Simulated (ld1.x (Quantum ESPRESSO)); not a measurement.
How hard is this O (Z = 8) RRKJ potential?

| Quantity | Value |
| --- | --- |
| Element | O (Z = 8) |
| Generator | ld1.x (Quantum ESPRESSO) 7.5 |
| Type | norm-conserving RRKJ (Kleinman–Bylander form) |
| Functional | LDA (PZ) |
| Relativity | scalar-relativistic |
| Frozen core | [He] |
| Valence charge | 6 |
| Reference configuration | 2s2 2p4 |
| Partial waves | 2s (bound): rc 0.70 bohr; 2p (bound): rc 1.80 bohr; 3d channel at -0.15 Ry: rc 1.80 bohr |
| Local potential | all-electron potential smoothed inside 1.30 bohr (lloc = -1) |
| Core correction | Bessel-smoothed model core inside 0.70 bohr |

The pseudo-atom Hamiltonian at the reference potential is diagonalised in spherical Bessel functions j_l(qr) that vanish at 20 bohr, with q² up to the cutoff. All-electron valence levels (Ry): 2s -1.7458, 2p -0.6761.

**Question.** How do the lowest levels (Ry) of each channel move with the cutoff, and are there ghosts?

**Answer.**

```csv
cutoff (Ry),s #1,p #1,d #1,d #2,f #1,f #2,Σ f·Δε (mRy)
8,-1.4143,-0.0961,0.0797,0.1898,0.1208,0.2635,2983.2
12,-1.4179,-0.2368,0.0797,0.1897,0.1208,0.2635,2413.0
18,-1.4606,-0.4660,0.0797,0.1897,0.1208,0.2635,1411.0
25,-1.5220,-0.6232,0.0797,0.1897,0.1208,0.2635,659.5
35,-1.6155,-0.6733,0.0797,0.1897,0.1208,0.2635,272.1
50,-1.6981,-0.6760,0.0797,0.1897,0.1208,0.2635,96.1
60,-1.7201,-0.6760,0.0797,0.1897,0.1208,0.2635,51.8
80,-1.7387,-0.6761,0.0797,0.1897,0.1208,0.2635,14.4
100,-1.7443,-0.6761,0.0797,0.1897,0.1208,0.2635,3.2
120,-1.7454,-0.6761,0.0797,0.1897,0.1208,0.2635,0.8
160,-1.7458,-0.6761,0.0797,0.1897,0.1208,0.2635,0.2
400,-1.7459,-0.6761,0.0797,0.1897,0.1208,0.2635,0.0
```

Result: no extra level below or beside the all-electron valence levels (s, p, d, f tested); 10 mRy is reached at 90 Ry and 1 mRy at 120 Ry.

Its largest configuration-test error is +2100 meV.

Cost: the calculation behind this needed 1 s of wall time on one thread (processor not recorded).
